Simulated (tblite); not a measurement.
A geometry optimisation, step by step.

C2H9B2FGe.
Numbering: `[CH3:1][CH2:2][BH:3][GeH2:4][BH:5][F:6]` (hydrogens: H7, H8, H9 on C1; H10, H11 on C2; H12 on B3; H13, H14 on Ge4; H15 on B5)

Computed with GFN2-xTB (tblite), gas phase: L-BFGS steps from a force-field or distance-geometry start until the largest atomic force falls under 0.01 eV/Å. 6 of its 179 geometries are shown.

Step 0: E = -489.2097 eV, largest atomic force 3.090 eV/Å
```
atom  x, y, z in Å  |  force x, y, z in eV/Å
C1     -1.963   -0.118    0.863   -0.870  -1.018   0.268
C2     -1.564    0.133   -0.584    0.220   0.674  -0.408
B3     -0.065    0.649   -0.695   -0.398   0.017  -1.378
Ge4     1.533   -0.575   -0.686    0.406  -0.296   0.701
B5      2.811    0.245    0.671   -0.673  -0.609   2.137
F6      2.731   -0.267    2.009    0.417   1.299  -2.773
H7     -2.972   -0.601    0.802    0.656   0.515   0.547
H8     -2.027    0.831    1.429    0.139  -0.745  -0.210
H9     -1.286   -0.858    1.339   -0.310   0.673  -0.094
H10    -1.720   -0.795   -1.183    0.114   0.613   0.439
H11    -2.266    0.915   -0.947    0.273  -0.578  -0.110
H12     0.063    1.711   -1.217    0.155  -0.171   0.502
H13     2.290   -0.563   -2.030   -0.480  -0.243   0.370
H14     1.145   -2.030   -0.265    0.316   0.582  -0.515
H15     3.285    1.329    0.472    0.034  -0.713   0.526
```

Step 36: E = -489.8556 eV, largest atomic force 0.087 eV/Å
```
atom  x, y, z in Å  |  force x, y, z in eV/Å
C1     -1.873   -0.157    0.810    0.002  -0.001   0.015
C2     -1.648    0.140   -0.684   -0.005   0.007   0.079
B3     -0.190    0.680   -0.917   -0.020  -0.007  -0.014
Ge4     1.429   -0.460   -0.555    0.057   0.062   0.021
B5      2.755    0.257    0.795   -0.059   0.008  -0.006
F6      2.782   -0.240    2.009    0.016   0.008   0.032
H7     -2.869   -0.565    0.970    0.000   0.002   0.009
H8     -1.780    0.758    1.393   -0.007  -0.016   0.008
H9     -1.143   -0.876    1.180    0.024  -0.002  -0.032
H10    -1.793   -0.803   -1.224   -0.007   0.071   0.010
H11    -2.433    0.827   -1.007    0.033  -0.039  -0.058
H12    -0.019    1.783   -1.274   -0.025   0.007  -0.029
H13     2.190   -0.596   -1.843    0.009  -0.009  -0.071
H14     1.097   -1.897   -0.279   -0.019  -0.062   0.020
H15     3.491    1.155    0.604    0.000  -0.027   0.017
```

Step 71: E = -489.8866 eV, largest atomic force 0.071 eV/Å
```
atom  x, y, z in Å  |  force x, y, z in eV/Å
C1     -1.729   -0.222    0.862    0.000   0.024   0.006
C2     -1.643    0.261   -0.591   -0.019  -0.034   0.013
B3     -0.221    0.660   -1.120   -0.007  -0.032   0.008
Ge4     1.426   -0.395   -0.615    0.021  -0.004   0.005
B5      2.613    0.262    0.888   -0.051  -0.010   0.001
F6      2.345   -0.123    2.115    0.002   0.019   0.009
H7     -2.674   -0.726    1.061    0.023   0.027  -0.046
H8     -1.659    0.628    1.537    0.064  -0.021   0.022
H9     -0.917   -0.915    1.090   -0.035   0.030  -0.018
H10    -1.930   -0.583   -1.235   -0.003   0.026  -0.019
H11    -2.405    1.028   -0.754    0.023  -0.028   0.012
H12    -0.124    1.537   -1.893   -0.006  -0.026   0.035
H13     2.300   -0.561   -1.831   -0.016  -0.009  -0.009
H14     1.083   -1.833   -0.317   -0.005   0.017  -0.027
H15     3.530    0.988    0.782    0.009   0.022   0.008
```

Step 107: E = -489.9208 eV, largest atomic force 0.019 eV/Å
```
atom  x, y, z in Å  |  force x, y, z in eV/Å
C1     -1.538   -0.303    0.866    0.003  -0.005   0.005
C2     -1.594    0.324   -0.527   -0.002  -0.004  -0.001
B3     -0.226    0.530   -1.261    0.009  -0.009   0.001
Ge4     1.444   -0.446   -0.695   -0.001   0.005   0.001
B5      2.332    0.345    0.942    0.009   0.005  -0.008
F6      1.771    0.170    2.117    0.005  -0.009  -0.007
H7     -2.537   -0.478    1.261    0.003   0.001   0.001
H8     -1.011    0.354    1.555   -0.006  -0.001   0.011
H9     -1.010   -1.256    0.836   -0.010  -0.004  -0.006
H10    -2.175   -0.340   -1.182   -0.016   0.006  -0.004
H11    -2.180    1.247   -0.480    0.000   0.003  -0.005
H12    -0.192    1.287   -2.155    0.002  -0.003  -0.004
H13     2.448   -0.544   -1.811    0.002  -0.002  -0.002
H14     1.171   -1.903   -0.437   -0.005   0.005   0.005
H15     3.293    1.021    0.948    0.008   0.012   0.012
```

Step 142: E = -489.9253 eV, largest atomic force 0.027 eV/Å
```
atom  x, y, z in Å  |  force x, y, z in eV/Å
C1     -1.560   -0.364    0.836   -0.001  -0.006   0.004
C2     -1.589    0.354   -0.513   -0.003   0.005  -0.003
B3     -0.234    0.462   -1.292    0.003  -0.004   0.013
Ge4     1.459   -0.436   -0.663   -0.006   0.004  -0.005
B5      2.340    0.411    0.948    0.009   0.019  -0.013
F6      1.871    0.143    2.145   -0.013  -0.008   0.022
H7     -2.551   -0.399    1.285    0.010   0.001  -0.003
H8     -0.893    0.149    1.526   -0.002  -0.003   0.001
H9     -1.204   -1.386    0.715    0.000   0.006  -0.007
H10    -2.307   -0.156   -1.167    0.003  -0.009  -0.012
H11    -2.020    1.353   -0.378    0.004   0.005   0.011
H12    -0.221    1.121   -2.260   -0.004   0.010  -0.004
H13     2.468   -0.544   -1.774    0.000  -0.012  -0.006
H14     1.215   -1.887   -0.357   -0.002  -0.013   0.006
H15     3.223    1.188    0.928    0.002   0.004  -0.004
```

Step 178: E = -489.9279 eV, largest atomic force 0.010 eV/Å
```
atom  x, y, z in Å  |  force x, y, z in eV/Å
C1     -1.582   -0.426    0.798   -0.005   0.001  -0.003
C2     -1.569    0.387   -0.496   -0.001   0.000  -0.005
B3     -0.211    0.456   -1.273    0.006  -0.003   0.004
Ge4     1.453   -0.482   -0.633   -0.005   0.003  -0.003
B5      2.340    0.478    0.910    0.003  -0.002  -0.001
F6      1.960    0.198    2.136   -0.005   0.005   0.003
H7     -2.565   -0.410    1.266   -0.001  -0.001   0.003
H8     -0.861   -0.024    1.509    0.000  -0.003  -0.001
H9     -1.318   -1.462    0.594   -0.003  -0.004   0.005
H10    -2.334   -0.014   -1.172   -0.001   0.002  -0.002
H11    -1.913    1.406   -0.281    0.000  -0.001   0.003
H12    -0.172    1.136   -2.227   -0.001   0.002   0.000
H13     2.447   -0.672   -1.745   -0.001  -0.001   0.000
H14     1.186   -1.905   -0.232    0.002   0.003  -0.001
H15     3.133    1.342    0.824    0.010   0.001  -0.002
```

**Question.** Summarise the path.

**Answer.** The energy falls by 69.29 kJ/mol from step 0 to step 178; nine tenths of that is first reached at step 37. It rises by more than 0.2 meV at step 153. The largest force goes from 3.090 to 0.010 eV/Å. Among the bonds B5–F6 changes most, from 1.434 to 1.314 Å; the atoms move by 0.765 Å rms after alignment.

**Question.** Follow the three bonds and two angles with the largest change from start to end.

**Answer.** 
```tsv
step	E above end (kJ/mol)	largest force (eV/Å)	B5–F6 (Å)	Ge4–H14 (Å)	Ge4–H13 (Å)	H13–Ge4–H14 (°)	B3–Ge4–B5 (°)
0	69.29	3.090	1.434	1.564	1.542	111.3	104.8
8	12.78	0.279	1.311	1.498	1.495	103.2	108.3
15	10.49	0.125	1.313	1.505	1.505	99.2	109.1
23	8.17	0.171	1.315	1.510	1.511	100.4	114.0
31	7.48	0.084	1.314	1.506	1.506	100.5	115.5
39	6.72	0.071	1.313	1.506	1.507	100.8	117.0
46	6.53	0.042	1.313	1.503	1.506	100.6	117.5
54	6.03	0.089	1.313	1.502	1.504	100.7	117.9
62	5.23	0.131	1.313	1.510	1.508	100.9	120.3
70	4.07	0.083	1.313	1.508	1.506	100.6	119.8
77	3.74	0.059	1.313	1.507	1.504	100.4	119.7
85	2.98	0.156	1.312	1.508	1.506	100.1	119.0
93	1.48	0.183	1.318	1.509	1.510	101.0	114.7
101	0.77	0.035	1.314	1.504	1.504	101.0	113.7
108	0.68	0.018	1.314	1.504	1.504	100.7	113.6
116	0.61	0.026	1.314	1.505	1.504	100.8	113.8
124	0.54	0.028	1.314	1.505	1.505	100.6	114.5
132	0.35	0.052	1.314	1.503	1.505	100.7	115.1
139	0.28	0.024	1.313	1.504	1.505	100.5	115.3
147	0.23	0.015	1.314	1.503	1.505	101.0	115.0
155	0.18	0.019	1.314	1.503	1.505	101.1	114.6
163	0.10	0.022	1.313	1.503	1.504	101.0	113.9
170	0.04	0.024	1.314	1.502	1.504	101.1	113.1
178	0.00	0.010	1.314	1.502	1.504	101.2	112.6
```

The cost below is that of the whole relaxation. On Arm Neoverse N1, one thread, shared host with 64 logical CPUs at a one-minute load of 57, this took 1.6 s of wall time.
